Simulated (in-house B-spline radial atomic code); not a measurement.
Settings and results of a run for Sn⁵⁺. Computed with an all-electron radial atomic-structure program (B-spline basis): scalar-relativistic (X2C) LDA VWN5, spin-polarised, spherical fractional occupations, Fermi nucleus of rms radius 4.6519 fm.

Command:
```bash
python run_scf.py task.json out
```
Settings (nuclear radius in fm, mass in u):
```
Z                50
configuration    [Kr] 4d9
hamiltonian      x2c
method           lda,vwn
spin_polarised   True
nucleus          fermi
rms_radius       4.6519
atomic_mass      119.9022
speed_of_light   137.035999084
```

Output (hartree, bohr):
```
 radial grid: 67 intervals, B-splines of order 8, outer radius 18.2456 bohr

 iter        energy (Eh)    residual
    1       -6145.975000    8.70e-01
    2       -6155.541110    6.46e-01
    3       -6163.868039    1.41e-01
    4       -6164.246692    2.97e-02
    5       -6164.259952    1.52e-02
    6       -6164.263715    4.86e-03
    7       -6164.264330    5.79e-04
    8       -6164.264337    8.96e-06
    9       -6164.264337    2.05e-07

 total energy                     -6164.26434
 kinetic                            6489.5443
 electron-nucleus                 -14865.8242
 Hartree                            2370.6235
 exchange-correlation               -158.6080

 orbital      occ     eigenvalue          <r>       <r^2>       <1/r>       r_max
 1s up      1.000     -1065.3155    0.0285047     0.00111     55.4323     0.01811
 1s down    1.000     -1065.3153    0.0285046  0.00110999     55.4323     0.01811
 2s up      1.000      -162.9032     0.125137   0.0185251     12.5677      0.1061
 2s down    1.000      -162.8931     0.125135   0.0185246      12.568      0.1061
 2p up      3.000      -146.6769     0.109361   0.0146167     11.6979     0.08466
 2p down    3.000      -146.6688     0.109358    0.014616     11.6982     0.08465
 3s up      1.000       -33.3331     0.339688    0.132076     4.39662      0.3081
 3s down    1.000       -33.3262      0.33966    0.132048      4.3968      0.3081
 3p up      3.000       -28.0170     0.337809    0.132538     4.11315      0.3012
 3p down    3.000       -28.0095     0.337771      0.1325     4.11336      0.3012
 3d up      5.000       -19.7617     0.314738    0.117617     3.86549      0.2507
 3d down    5.000       -19.7519     0.314702    0.117578     3.86563      0.2507
 4s up      1.000        -7.2285     0.813265    0.748031     1.73216       0.744
 4s down    1.000        -7.1958      0.81321    0.748036      1.7326      0.7437
 4p up      3.000        -5.5998     0.874791    0.872686      1.5645      0.7849
 4p down    3.000        -5.5671     0.874988    0.873273     1.56444      0.7847
 4d up      5.000        -3.2035      1.03616     1.25278      1.2779      0.8736
 4d down    4.000        -3.1725      1.03809     1.25823     1.27611      0.8737
```


One-electron X2C: radii and densities carry no picture-change correction, so inner-shell <1/r> comes out high (for 1s by about 2 % at Z = 33, 5 % at 54, 10 % at 75, 30 % at 118) and <r> low.

A run of the calculation behind this took 0.24 s of wall time on one thread (processor not recorded).
